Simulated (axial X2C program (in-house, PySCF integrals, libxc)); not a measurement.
# Which molecule has these constants?

Computed with an in-house relativistic program for diatomic molecules, spin-free (one-electron X2C) or two-component (2c: spin–orbit coupling with atomic mean-field Coulomb and Gaunt terms, which also bring small scalar terms), in Dyall basis sets with cores contracted in-house; open shells are unrestricted.

A two-component PBE0 calculation in a Dyall 3-zeta basis gave Re = 3.011 Å, ωe = 234.0 cm⁻¹, De = 1.44 eV, Ω = 1.

Problem. Which molecule is it?
A. BeP⁺
B. CaP⁺
C. MgP⁺
D. BaP⁺
E. RaP⁺

Solution. E. The others have MgP⁺ 2.440 Å and 359.9 cm⁻¹ (Ω = 1); BeP⁺ 2.014 Å and 660.1 cm⁻¹ (Ω = 1); CaP⁺ 2.643 Å and 329.2 cm⁻¹ (Ω = 1); BaP⁺ 2.898 Å and 260.4 cm⁻¹ (Ω = 1).

Each entry is the lowest single determinant of a limited PBE0 search at one distance. De goes to single-determinant-based atoms at the same level (for ions the charge split of lowest energy) and is withheld (n/a) where an atom does not fit its ground term or J level. Main or longest-lived isotopes. One determinant is a doubtful description, or other states lie close, for RaP⁺, MgP⁺, BeP⁺, CaP⁺, BaP⁺; these need not be ground states, and all values refer to the states named. Some open-shell Ω = 0 determinants are out of reach, so the Ω given for RaP⁺, MgP⁺, BeP⁺, CaP⁺, BaP⁺ need not be the lowest component. With several unpaired electrons the Ω given is that of one determinant, not necessarily of the lowest component.

Time and hardware: 5 timed runs behind this (inputs of 2 atoms) took 1.9 to 23 s of wall time each (median 3.2 s), on one thread of various Arm Neoverse processors. The hosts were shared with other jobs.
